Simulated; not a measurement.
**Nudged elastic band run: BBrFH3**

input.yaml

```yaml
crystal:
  periodic: [false, false, false]
  atoms:
    - { symbol: B, position_ang: [-0.013077, 0.463403, -0.162539] }
    - { symbol: F, position_ang: [-5.7e-05, 0.290048, 1.152683] }
    - { symbol: H, position_ang: [1.049338, 0.57677, -0.720101] }
    - { symbol: H, position_ang: [-1.08672, 0.504219, -0.708513] }
    - { symbol: Br, position_ang: [0.11925, -3.234803, 1.450126] }
    - { symbol: H, position_ang: [0.075965, -1.882836, 1.910644] }
basis:
  gaussian: { orbitals: def2-SVP }
hamiltonian:
  xc: b3lyp
neb:
  order_check: false
  images: 7
  f_tol: 0.05
  max_iterations: 60
  final_atoms:
    - { symbol: B, position_ang: [0.0164437, -0.42067294, -0.16602171] }
    - { symbol: F, position_ang: [0.00752171, 0.14156545, 1.74011227] }
    - { symbol: H, position_ang: [1.05787741, 0.08141065, -0.47376255] }
    - { symbol: H, position_ang: [-1.05951682, 0.01035203, -0.46258765] }
    - { symbol: Br, position_ang: [0.08350729, -2.35823591, 0.2095467] }
    - { symbol: H, position_ang: [0.03886571, -0.73761828, 2.07501293] }
  initial_path:
    images:
      - { positions_ang: [[-0.013077, 0.463403, -0.162539], [-5.7e-05, 0.290048, 1.152683], [1.049338, 0.57677, -0.720101], [-1.08672, 0.504219, -0.708513], [0.11925, -3.234803, 1.450126], [0.075965, -1.882836, 1.910644]] }
      - { positions_ang: [[-0.01013501, 0.3521298, -0.11654061], [-0.00026306, 0.20602369, 1.28706572], [1.04426252, 0.44344731, -0.68339606], [-1.07302975, 0.38791477, -0.67461614], [0.11480768, -2.98279266, 1.25591715], [0.06905663, -1.6899219, 1.85386993]] }
      - { positions_ang: [[-0.00719302, 0.2408566, -0.07054222], [-0.00046912, 0.12199938, 1.42144845], [1.03918704, 0.31012461, -0.64669112], [-1.05933951, 0.27161054, -0.64071928], [0.11036535, -2.73078232, 1.06170831], [0.06214826, -1.49700781, 1.79709586]] }
      - { positions_ang: [[-0.00425103, 0.1295834, -0.02454382], [-0.00067519, 0.03797507, 1.55583117], [1.03411157, 0.17680192, -0.60998618], [-1.04564926, 0.15530631, -0.60682242], [0.10592303, -2.47877198, 0.86749946], [0.05523989, -1.30409371, 1.74032179]] }
      - { positions_ang: [[-0.00130905, 0.01831019, 0.02145457], [-0.00088125, -0.04604924, 1.69021389], [1.02903609, 0.04347923, -0.57328123], [-1.03195902, 0.03900208, -0.57292555], [0.1014807, -2.22676164, 0.67329061], [0.04833152, -1.11117962, 1.68354772]] }
      - { positions_ang: [[0.00312914, -0.09143559, -0.0254145], [0.00121949, 0.00085443, 1.70268849], [1.03624642, 0.05296208, -0.54840156], [-1.03884847, 0.03183957, -0.54534108], [0.09698735, -2.25963021, 0.55735463], [0.04596507, -1.01778928, 1.78141402]] }
      - { positions_ang: [[0.00756733, -0.20118137, -0.07228357], [0.00332023, 0.04775811, 1.71516308], [1.04345675, 0.06244494, -0.52352189], [-1.04573792, 0.02467706, -0.5177566], [0.09249399, -2.29249877, 0.44141866], [0.04359862, -0.92439895, 1.87928032]] }
      - { positions_ang: [[0.01200552, -0.31092716, -0.11915264], [0.00542097, 0.09466178, 1.72763768], [1.05066708, 0.07192779, -0.49864222], [-1.05262737, 0.01751454, -0.49017212], [0.08800064, -2.32536734, 0.32548268], [0.04123216, -0.83100861, 1.97714663]] }
      - { positions_ang: [[0.0164437, -0.42067294, -0.16602171], [0.00752171, 0.14156545, 1.74011227], [1.05787741, 0.08141065, -0.47376255], [-1.05951682, 0.01035203, -0.46258765], [0.08350729, -2.35823591, 0.2095467], [0.03886571, -0.73761828, 2.07501293]] }
```

Command:

```bash
$ dft run input.yaml --threads 1 --pin off --max-ram 2048MiB --backend cpu --events-out ev --progress --plain --runs-dir out
```

Output, in part (warnings, iteration lines, the closing report on the highest movable image, with atoms numbered from 0):

```
NEB end point (image 0): max|allowed force component| = 2.915e-3 eV/Å (the criterion of neb.relax_end_points is 1.000e-2)
NEB end point (image 8): max|allowed force component| = 1.266e-2 eV/Å (the criterion of neb.relax_end_points is 1.000e-2)
NEB iter   1: max|band force component| = 5.243e0 eV/Å  barrier→ = 2.1709 eV  barrier← = 1.4357 eV  Δτ_max = 0.1960 Å  (211 SCF iters)
NEB iter   2: max|band force component| = 2.467e0 eV/Å  barrier→ = 1.2347 eV  barrier← = 0.4995 eV  Δτ_max = 0.2000 Å  (202 SCF iters)
NEB iter   3: max|band force component| = 9.754e0 eV/Å  barrier→ = 1.2750 eV  barrier← = 0.5398 eV  Δτ_max = 0.0999 Å  (202 SCF iters)
NEB iter   4: max|band force component| = 1.904e0 eV/Å  barrier→ = 1.2300 eV  barrier← = 0.4948 eV  Δτ_max = 0.1874 Å  (196 SCF iters)
NEB iter   5: max|band force component| = 2.515e0 eV/Å  barrier→ = 1.2298 eV  barrier← = 0.4946 eV  Δτ_max = 0.0847 Å  (194 SCF iters)
NEB iter   6: max|band force component| = 2.099e0 eV/Å  barrier→ = 1.0998 eV  barrier← = 0.3646 eV  Δτ_max = 0.0978 Å  (196 SCF iters)
NEB iter   7: max|band force component| = 1.270e0 eV/Å  barrier→ = 0.9699 eV  barrier← = 0.2347 eV  Δτ_max = 0.1336 Å  (196 SCF iters)
NEB iter   8: max|band force component| = 1.156e0 eV/Å  barrier→ = 1.0080 eV  barrier← = 0.2728 eV  Δτ_max = 0.1887 Å  (198 SCF iters)
NEB iter   9: max|band force component| = 2.703e0 eV/Å  barrier→ = 0.9833 eV  barrier← = 0.2481 eV  Δτ_max = 0.0966 Å  (207 SCF iters)
NEB iter  10: max|band force component| = 1.715e0 eV/Å  barrier→ = 0.9819 eV  barrier← = 0.2467 eV  Δτ_max = 0.1907 Å  (196 SCF iters)
NEB iter  11: max|band force component| = 7.217e-1 eV/Å  barrier→ = 1.0021 eV  barrier← = 0.2668 eV  Δτ_max = 0.1980 Å  (195 SCF iters)
NEB iter  12: max|band force component| = 3.303e-1 eV/Å  barrier→ = 1.0008 eV  barrier← = 0.2656 eV  CI = image 6  Δτ_max = 0.0514 Å  (192 SCF iters)
NEB iter  13: max|band force component| = 1.639e-1 eV/Å  barrier→ = 1.0012 eV  barrier← = 0.2660 eV  CI = image 6  Δτ_max = 0.2000 Å  (188 SCF iters)
NEB iter  14: max|band force component| = 6.926e0 eV/Å  barrier→ = 1.4195 eV  barrier← = 0.6843 eV  CI = image 3  Δτ_max = 0.1012 Å  (184 SCF iters)
NEB iter  15: max|band force component| = 2.359e0 eV/Å  barrier→ = 0.9751 eV  barrier← = 0.2398 eV  CI = image 6  Δτ_max = 0.2000 Å  (192 SCF iters)
NEB iter  16: max|band force component| = 1.903e0 eV/Å  barrier→ = 1.0012 eV  barrier← = 0.2659 eV  CI = image 6  Δτ_max = 0.2000 Å  (207 SCF iters)
NEB iter  17: max|band force component| = 1.110e0 eV/Å  barrier→ = 1.0012 eV  barrier← = 0.2660 eV  CI = image 6  Δτ_max = 0.1311 Å  (187 SCF iters)
NEB iter  18: max|band force component| = 5.909e-1 eV/Å  barrier→ = 1.0012 eV  barrier← = 0.2660 eV  CI = image 6  Δτ_max = 0.0758 Å  (171 SCF iters)
NEB iter  19: max|band force component| = 8.755e-2 eV/Å  barrier→ = 1.0012 eV  barrier← = 0.2660 eV  CI = image 6  Δτ_max = 0.0076 Å  (147 SCF iters)
NEB iter  20: max|band force component| = 3.399e-2 eV/Å  barrier→ = 1.0012 eV  barrier← = 0.2660 eV  CI = image 6  Δτ_max = 0.0000 Å  (304 SCF iters)
Total energy: -73478.13651109 eV, -2700.2717115128 hartree
Atom 0 at     0.010383    -0.173751     0.039827 Å, force    -0.000168     0.000080     0.000681 eV/Å
Atom 1 at     0.006349     0.125026     1.549404 Å, force    -0.000143    -0.000226    -0.000448 eV/Å
Atom 2 at     1.063496     0.108990    -0.452298 Å, force    -0.000012    -0.000025    -0.000136 eV/Å
Atom 3 at    -1.062515     0.040006    -0.444298 Å, force     0.000116     0.000139    -0.000217 eV/Å
Atom 4 at     0.082325    -2.335135     0.558719 Å, force    -0.000022     0.000002     0.000019 eV/Å
Atom 5 at     0.044662    -1.048336     1.670947 Å, force     0.000230     0.000030     0.000100 eV/Å
Dipole moment:     0.001052    -0.016342     0.145499 e Å
```

It converged. A vibrational analysis at the climbing image gives one clearly imaginary mode, 894i cm⁻¹: a first-order saddle point. The orbitals stay closed-shell, which can raise the energy where a bond breaks towards radicals; this wasn't checked here.

Final band (atoms are numbered from 1 in the order of the input):

```json
{"image": "0", "path coordinate (Å)": "0.00", "energy (kJ/mol)": "0.0", "B1–F2 (Å)": "1.33", "Br5–H6 (Å)": "1.43", "B1–Br5 (Å)": "4.04"}
{"image": "1", "path coordinate (Å)": "0.38", "energy (kJ/mol)": "0.2", "B1–F2 (Å)": "1.33", "Br5–H6 (Å)": "1.43", "B1–Br5 (Å)": "3.74"}
{"image": "2", "path coordinate (Å)": "0.76", "energy (kJ/mol)": "0.4", "B1–F2 (Å)": "1.33", "Br5–H6 (Å)": "1.43", "B1–Br5 (Å)": "3.42"}
{"image": "3", "path coordinate (Å)": "1.14", "energy (kJ/mol)": "2.9", "B1–F2 (Å)": "1.33", "Br5–H6 (Å)": "1.43", "B1–Br5 (Å)": "3.12"}
{"image": "4", "path coordinate (Å)": "1.53", "energy (kJ/mol)": "14.5", "B1–F2 (Å)": "1.34", "Br5–H6 (Å)": "1.43", "B1–Br5 (Å)": "2.82"}
{"image": "5", "path coordinate (Å)": "1.91", "energy (kJ/mol)": "52.4", "B1–F2 (Å)": "1.40", "Br5–H6 (Å)": "1.48", "B1–Br5 (Å)": "2.48"}
{"image": "6", "path coordinate (Å)": "2.29", "energy (kJ/mol)": "96.6", "B1–F2 (Å)": "1.54", "Br5–H6 (Å)": "1.70", "B1–Br5 (Å)": "2.22"}
{"image": "7", "path coordinate (Å)": "2.66", "energy (kJ/mol)": "76.9", "B1–F2 (Å)": "1.74", "Br5–H6 (Å)": "2.07", "B1–Br5 (Å)": "2.05"}
{"image": "8", "path coordinate (Å)": "3.03", "energy (kJ/mol)": "70.9", "B1–F2 (Å)": "1.99", "Br5–H6 (Å)": "2.47", "B1–Br5 (Å)": "1.97"}
```

Run time: 5.8 min on 1 thread of Arm Neoverse V1, with other jobs on the host, peak memory 0.17 GiB.
